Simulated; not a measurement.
Reactions of `CCOC(F)(F)F`.

Gas-phase electronic energies from the program, PBE0-D4/def2-TZVP geometries. CBS: MP2 limit from def2 TZ/QZ plus the TZ coupled-cluster correction, frozen cores. This one scheme is used for every species, atoms too. DFT in def2-TZVPP. Open shells (•) are unrestricted, without spin–orbit coupling. Spin–orbit coupling would lower the free atoms: a little for C, F, O. Elements past krypton have def2 core potentials. For Sn outer-core shells are correlated without core-valence functions, so the limit isn't a true one: a few kJ/mol of doubt a bond, and 10 to 20 or more in all where bonds break to atoms. One conformer a species, not always the lowest.

```csv
reaction,ωB97M-V (kcal/mol),MP2/CBS(def2) (kcal/mol)
`CCOC(F)(F)F` + `OBCl` → `FC(F)(F)OBCl` + ethanol,10.5,10.8
`CCOC(F)(F)F` → `OC(F)(F)F` + ethylene,20.1,19.8
`CCOC(F)(F)F` + `N#CO` → `CCOC#N` + `OC(F)(F)F`,-1.4,-2.1
`CCOC(F)(F)F` → `F[C](F)F`• + `CC[O]`•,109.7,119.9
`CCOC(F)(F)F` → `FCOCC(F)F`,20.1,19.7
`CCOC(F)(F)F` + H₂ → `CCOC(F)F` + H–F,-7.9,-12.5
`CCOC(F)(F)F` + `C[NH][SnH]([F])[Cl]` → `CC[N](C)[SnH]([F])[Cl]` + `OC(F)(F)F`,-2.3,-5.3
`CCOC(F)(F)F` → `CC(F)OC(F)F`,4.9,4.5
`CCOC(F)(F)F` + `C=CCS` → `C=CCSC(F)(F)F` + ethanol,9.3,7.9
`CCOC(F)(F)F` → 3 C• + 3 F• + 5 H• + O•,1157.8,1186.9
```

Task: Give the CCSD(T)/CBS values in the same order. (An estimate is asked.)

Result: Computed: 10.4, 18.5, -1.6, 111.5, 18.9, -11.5, -3.6, 4.3, 8.9, 1152.4 kcal/mol.

Largest T1 diagnostic: 0.018, for `CC[O]`•.

Wall times of runs on species here (2 to 16 atoms): PBE0-D4/def2-TZVPP single point (19 runs), 0.05 to 12 s each on 2 to 4 threads, plus one NVIDIA H100 GPU for 5 of the runs; PBE0-D4/def2-TZVP vibrational analysis (15 runs), 0.15 s to 3.2 min each on 2 to 4 threads, plus one NVIDIA H100 GPU for 2 of the runs. They ran on various AMD EPYC processors (where recorded). Some hosts and some GPUs were shared, so the times are rough. The program was a development build.
